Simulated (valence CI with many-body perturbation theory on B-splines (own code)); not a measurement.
E1 transitions of Fr⁶⁺

Calculated by valence CI with perturbative core correlation (CI+MBPT): three valence electrons over a frozen Dirac-Fock core [Xe] 4f14 5d10, radial functions for each j: 11 s, 11 p, 10 d, 8 f, 5 g, 2 h, with the one-electron correlation potential Σ1, the two-electron term Σ2, the three-electron term Σ3, Breit, model QED; selected CI, second order for the rest, scaled by the run's own slope (own B-spline code, finite nucleus).

Against measured spectra of neutral and singly charged lanthanides and actinides this method errs by a few hundred cm⁻¹ within a configuration and by up to about 5,000 between configurations. No measured levels were compared; by estimate levels hold to about 250 cm⁻¹ or 0.2 % of their energy and the worst to 1 %, as in measured heavy ions of charge 2 to 7; those with d or f electrons hold less well. The list stops below the first excitations out of the core.

Lines 51 to 100 of 114 in falling wavelength, among levels below 332120 cm⁻¹, chosen from the strongest by gf and those to the six lowest levels. Wavelengths and rates use the calculated energies, so an error of 500 cm⁻¹ moves a line at 98.74 nm by 0.49 % and its rate by three times that or more. Electric multipoles are in the length gauge, E1 and E2 with the static RPA response of the core. Weak lines are less certain than strong ones. Lines between different terms over intervals too small for the method are left out, as are lines whose strength nearly cancels. The highest levels of a list are the least certain.

Levels are named by their leading jj configuration (3d3/2^4 stands for four electrons in 3d with j = 3/2), which in mixed levels can hold well under half, so a name can repeat and another be missing. Letters in brackets count levels of one name in rising energy.

```
λ vac (nm)                       Upper                       Lower   A (s⁻¹)  log gf  Branch %
     98.74      (6s 6p1/2 6d3/2) J=3/2          (6s^2 6d3/2) J=3/2  5.86e+06   -2.46       0.2
     98.47  (6s 6p1/2 6p3/2) J=3/2 [a]          (6s^2 6p3/2) J=3/2  4.90e+07   -1.55      67.8
     98.38  (5f5/2 6s 6p1/2) J=5/2 [a]          (5f5/2 6s^2) J=5/2  6.86e+07   -1.22      71.7
     96.22  (5f7/2 6s 6p1/2) J=7/2 [a]          (5f7/2 6s^2) J=7/2  2.25e+05   -3.60       0.4
     95.13          (6s^2 7p3/2) J=3/2          (6s^2 6d3/2) J=3/2  3.29e+08   -0.75       6.5
     94.35  (5f7/2 6s 6p1/2) J=7/2 [a]          (5f5/2 6s^2) J=5/2  5.95e+07   -1.20      99.6
     93.53      (6s 6p1/2 6d3/2) J=5/2          (6s^2 6d3/2) J=3/2  2.47e+08   -0.71      23.5
     92.04      (5f5/2 6s 6p1/2) J=7/2          (5f7/2 6s^2) J=7/2  1.92e+08   -0.71      48.8
     90.33      (5f5/2 6s 6p1/2) J=7/2          (5f5/2 6s^2) J=5/2  2.01e+08   -0.71      51.1
     90.09      (6s 6p1/2 6d3/2) J=3/2          (6s 6p3/2^2) J=5/2  9.25e+05   -3.35       0.0
     89.95      (5f7/2 6s 6p1/2) J=5/2          (5f7/2 6s^2) J=7/2  1.84e+08   -0.87      29.6
     89.32      (5f7/2 6s 6p1/2) J=9/2          (5f7/2 6s^2) J=7/2  2.33e+08   -0.56     100.0
     88.74      (6s 6p1/2 6p3/2) J=5/2          (6s^2 6p3/2) J=3/2  3.06e+08   -0.66     100.0
     88.32      (5f7/2 6s 6p1/2) J=5/2          (5f5/2 6s^2) J=5/2  2.67e+08   -0.73      43.0
     87.56      (5f5/2 6s 6p1/2) J=3/2          (5f5/2 6s^2) J=5/2  4.17e+08   -0.72      46.1
     87.08          (6s^2 7p3/2) J=3/2          (6s 6p3/2^2) J=5/2  9.49e+08   -0.37      18.9
     86.90       (6p1/2^2 6p3/2) J=3/2      (6s 6p1/2 6p3/2) J=1/2  2.56e+08   -0.94       3.8
     85.74      (6s 6p1/2 6d3/2) J=5/2          (6s 6p3/2^2) J=5/2  9.66e+06   -2.19       0.9
     85.40          (6s 6p1/2^2) J=1/2          (6s^2 6p1/2) J=1/2  6.80e+08   -0.83      99.3
     82.38  (5f5/2 6s 6p1/2) J=5/2 [b]          (5f7/2 6s^2) J=7/2  2.35e+08   -0.84      40.4
     82.18  (5f7/2 6s 6p1/2) J=7/2 [b]          (5f7/2 6s^2) J=7/2  4.97e+08   -0.40      71.2
     82.11          (6s^2 7p1/2) J=1/2      (6s 6p1/2 6p3/2) J=1/2  1.81e+05   -4.44       0.0
     81.58       (6p1/2^2 6p3/2) J=3/2  (6s 6p1/2 6p3/2) J=3/2 [b]  4.09e+08   -0.79       6.1
     81.01  (5f5/2 6s 6p1/2) J=5/2 [b]          (5f5/2 6s^2) J=5/2  2.28e+08   -0.87      39.2
     80.81  (5f7/2 6s 6p1/2) J=7/2 [b]          (5f5/2 6s^2) J=5/2  2.01e+08   -0.80      28.8
     78.36  (6s 6p1/2 6p3/2) J=3/2 [b]          (6s^2 6p3/2) J=3/2  5.16e+08   -0.72      10.4
     77.35          (6s^2 7p1/2) J=1/2  (6s 6p1/2 6p3/2) J=3/2 [b]  5.88e+08   -0.98      17.9
     74.01      (6s 6p1/2 6p3/2) J=1/2          (6s^2 6p3/2) J=3/2  8.66e+08   -0.85       5.2
     73.26      (6s 6p1/2 6d3/2) J=3/2      (6s 6p1/2 6p3/2) J=1/2  1.35e+07   -2.36       0.4
     72.73       (6p1/2^2 6p3/2) J=3/2      (6s 6p1/2 6p3/2) J=5/2  2.38e+09   -0.12      35.1
     71.25          (6s^2 7p3/2) J=3/2      (6s 6p1/2 6p3/2) J=1/2  5.52e+07   -1.77       1.1
     69.44      (6s 6p1/2 6d3/2) J=3/2  (6s 6p1/2 6p3/2) J=3/2 [b]  5.42e+08   -0.80      17.7
     67.64          (6s^2 7p3/2) J=3/2  (6s 6p1/2 6p3/2) J=3/2 [b]  4.69e+07   -1.89       0.9
     67.28       (6p1/2^2 6p3/2) J=3/2  (6s 6p1/2 6p3/2) J=3/2 [a]  8.69e+08   -0.63      12.9
     66.83      (6s 6p1/2 6d3/2) J=5/2  (6s 6p1/2 6p3/2) J=3/2 [b]  1.32e+07   -2.27       1.3
     64.37          (6s^2 7p1/2) J=1/2  (6s 6p1/2 6p3/2) J=3/2 [a]  3.88e+07   -2.32       1.2
     64.16  (6s 6p1/2 6p3/2) J=3/2 [a]          (6s^2 6p1/2) J=1/2  2.32e+07   -2.24      32.1
     62.92      (6s 6p1/2 6d3/2) J=3/2      (6s 6p1/2 6p3/2) J=5/2  5.87e+08   -0.86      19.1
     62.26          (6s 6p3/2^2) J=5/2          (6s^2 6p3/2) J=3/2  4.15e+07   -1.84      97.8
     61.44          (6s^2 7p3/2) J=3/2      (6s 6p1/2 6p3/2) J=5/2  6.61e+08   -0.83      13.1
     60.77      (6s 6p1/2 6d3/2) J=5/2      (6s 6p1/2 6p3/2) J=5/2  5.55e+08   -0.73      52.9
     58.80      (6s 6p1/2 6d3/2) J=3/2  (6s 6p1/2 6p3/2) J=3/2 [a]  1.16e+08   -1.62       3.8
     58.71          (6s^2 6d3/2) J=3/2          (6s^2 6p3/2) J=3/2  1.49e+07   -2.51       0.1
     57.50          (6s^2 7p3/2) J=3/2  (6s 6p1/2 6p3/2) J=3/2 [a]  5.75e+07   -1.94       1.1
     56.92      (6s 6p1/2 6d3/2) J=5/2  (6s 6p1/2 6p3/2) J=3/2 [a]  2.03e+08   -1.23      19.3
     54.97  (6s 6p1/2 6p3/2) J=3/2 [b]          (6s^2 6p1/2) J=1/2  4.45e+09   -0.09      89.6
     54.50          (6s^2 6d5/2) J=5/2          (6s^2 6p3/2) J=3/2  1.92e+10    0.71      99.8
     53.36       (6p1/2^2 6p3/2) J=3/2          (6s 6p1/2^2) J=1/2  2.84e+09   -0.31      42.0
     52.79      (6s 6p1/2 6p3/2) J=1/2          (6s^2 6p1/2) J=1/2  1.58e+10    0.12      94.8
     52.23          (6s 6p3/2^2) J=1/2          (6s^2 6p3/2) J=3/2  6.46e+09   -0.28      87.4
```

**Question.** How does gf follow from A for the line at 81.58 nm?

**Answer.** gf = 1.4992 × (2J+1)_upper × A / σ², with σ = 122582 cm⁻¹ and 2J+1 = 4: gf = 0.163.

Run time: the run behind this took 3.6 min of wall time on one thread of Arm Neoverse N1. The host was shared with other jobs, which can slow a run.
